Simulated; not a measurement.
```yaml
crystal:
  periodic: [false, false, false]
  atoms:
    - {symbol: C, position_ang: [-0.832730, 1.792078, -0.471195]}
    - {symbol: C, position_ang: [-0.594036, 1.286921, 0.733319]}
    - {symbol: Sn, position_ang: [0.302603, -0.623567, 1.013370]}
    - {symbol: C, position_ang: [0.682448, -1.469366, -0.914273]}
    - {symbol: H, position_ang: [-0.584322, 1.258359, -1.385094]}
    - {symbol: H, position_ang: [-1.290816, 2.769382, -0.606806]}
    - {symbol: H, position_ang: [-0.867995, 1.874638, 1.607022]}
    - {symbol: H, position_ang: [1.762520, -0.456490, 1.894351]}
    - {symbol: H, position_ang: [-0.748973, -1.631670, 1.915181]}
    - {symbol: H, position_ang: [1.356900, -0.825465, -1.479389]}
    - {symbol: H, position_ang: [-0.251735, -1.578432, -1.465864]}
    - {symbol: H, position_ang: [1.143135, -2.451388, -0.806322]}
basis:
  gaussian: {orbitals: STO-3G}
magnetization: {spin_polarized: true, initial_magnetization: 2}
hamiltonian: {xc: {name: r2SCANh}, pseudopotentials: {relativity: scalar}}
accuracy: high
```

```sh
$ dft run in.yaml --threads 4 --pin off --events-out ev --progress --plain --max-ram 10444MiB
```

Shortened log:

```
Functional definition: r2SCANh
1015 factors; integrals over basis functions are off by at most 4.9e-9 eV
mean field evaluation 1: about -168364.7126 eV, gradient 1.1e1 eV
mean field evaluation 2: about -168365.1882 eV, gradient 1.1e1 eV
mean field evaluation 4: about -168366.2021 eV, gradient 4.7e-1 eV
mean field evaluation 8: about -168366.1066 eV, gradient 2.6e-2 eV
mean field evaluation 16: about -168366.1066 eV, gradient 4.9e-6 eV
mean field -168366.10664139 eV, -6187.3402964251 hartree, gradient 3.5e-8 eV, S^2 2.012361; 0 other end points of the search recorded, 0 dependent functions left out
reference -168366.10664257 eV, -6187.3402964684 hartree; 39, 37 occupied and 11, 13 virtual orbitals, 1015 factors
Total energy: -168366.10664257 eV, -6187.3402964684 hartree
Relativity: scalar
```

Hardware: 4 threads of an INTEL XEON PLATINUM 8581C on a shared host. Wall time 3.8 s, peak host memory 0.51 GiB.

Hardware for the timed runs behind this: 4 threads of Intel Xeon Platinum 8581C. The machines were shared, and the program was a development build.
